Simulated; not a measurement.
Results of a calculation; reference values are marked as such.
Valence configurations of Am+ (all share [Rn]). Code: a radial shooting solver on a logarithmic mesh with Libxc functionals. Model: scalar-relativistic Kohn-Sham, PBE, spin-polarised, spherical densities, point nucleus; open shells are filled with parallel spins first (spin-orbit coupling, left out, can overturn this in heavy ions). Energies are relative to 5f7 7s1; eigenvalues in eV for spin up.

valence          E (eV)  moment (Bohr magnetons)    e(5f)   e(6d)   e(7p)    e(7s)
5f7 7s1           0.000                        8  -10.011       -       -   -9.478
5f6.5 7s1.5       1.297                        7  -12.428       -       -  -10.036
5f7.5 7s0.5       1.880                        7   -7.777       -       -   -8.725
5f7 6d1           2.259                        8   -8.905  -6.554       -        -
5f6.5 7s1 7p0.5   2.915                        8  -13.139       -  -6.195  -10.669
5f6 7s2           3.356                        6  -14.987       -       -  -10.563
5f6 6d1 7s1       3.902                        8  -13.539  -8.536       -  -10.295
5f8               4.209                        6   -5.926       -       -        -
5f6 7s1 7p1       7.018                        8  -16.375       -  -6.988  -11.808
5f5.5 7s2 7p0.5   8.547                        6  -18.394       -  -6.780  -11.757

NIST lists [Rn] 5f7 7s1 as the ground configuration; this level of theory agrees among the configurations tried. The energies are those of spherical high-spin densities, not of single terms.

Cost: 10 timed runs behind this took 0.5 to 0.56 s of wall time each (median 0.53 s), on one thread (processor not recorded).
